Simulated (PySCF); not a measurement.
HKO, triplet, at the geometry of the source list (a higher spin typed on purpose: for a closed-shell molecule this is an excited state).

Input for PySCF:
```python
from pyscf import gto, scf, dft

mol = gto.Mole()
mol.atom = '''
    K    -1.195400   -0.720600   -0.970200
    O     0.414500   -0.047200    0.314400
    H     0.780900    0.767900    0.655800
'''
mol.basis = 'pcseg-1'
mol.charge = 0
mol.spin = 2
mol.verbose = 4
mol.build()

mf = dft.UKS(mol)
mf.xc = 'pbe'
mf.kernel()
```

**Question.** What does this run give for the HOMO energy, Mulliken (on the basis functions themselves) charges in atom order, number of basis functions, dipole moment, total energy, nuclear repulsion energy?

**Answer.** 
```json
{
 "HOMO energy": "-2.25 eV",
 "Mulliken (on the basis functions themselves) charges in atom order": "K1 -0.03, O2 -0.17, H3 0.20",
 "number_of_basis_functions": "43",
 "dipole_moment": "2.33 D",
 "total_energy": "-675.2488 Eh",
 "nuclear_repulsion_energy": "44.9411 Eh"
}
```

These values belong to the state on which the SCF converged, which isn't shown to be the lowest.
